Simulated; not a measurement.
Ce V, 54 electrons, occupied as [Xe]. All-electron calculation, scalar-relativistic Kohn-Sham, r2SCAN, spin-polarised, spherical densities, finite nucleus; meta-GGA in the generalised Kohn-Sham scheme; Fermi nuclear charge, rms radius 4.8771 fm. Program: a radial shooting solver on a logarithmic mesh with Libxc functionals.

Normalised radial functions P(r) = r R(r), r in bohr:

```
   r/bohr * 4p, o 5s, + 4f (the largest magnitude, 1.4, reaches the edge; | marks zero, & curves that meet)
 0.003956                             & o
 0.005996                             +* o
  0.00909                             + *o
  0.01367                             +  &
  0.02072                             + o  *
  0.03141                             &       *
  0.04761                          o  +         *
  0.07218                        o    +        *
   0.1085                           o *+
   0.1645                *            |  + o
   0.2494                *            |     o +
   0.3781                       o     |        *    +
   0.5731                    o        |                  +       *
   0.8619                             |      o           +*
    1.307                             |    *       +     o
    1.981                             *     +     o
    3.002                             * +o
    4.551                             &
```

4p: eigenvalue -259.68 eV, 2 radial nodes at r = 0.108, 0.330 bohr, <r> = 0.672 bohr, 90 % of the charge inside 0.975 bohr. 5s: eigenvalue -79.882 eV, 4 radial nodes at r = 0.0302, 0.120, 0.315, 0.749 bohr, <r> = 1.47 bohr, 90 % of the charge inside 2.09 bohr. 4f (empty): eigenvalue -46.498 eV, 0 radial nodes, <r> = 0.967 bohr, 90 % of the charge inside 1.61 bohr.

Run time: the calculation behind this needed 0.25 s of wall time on one thread (processor not recorded).
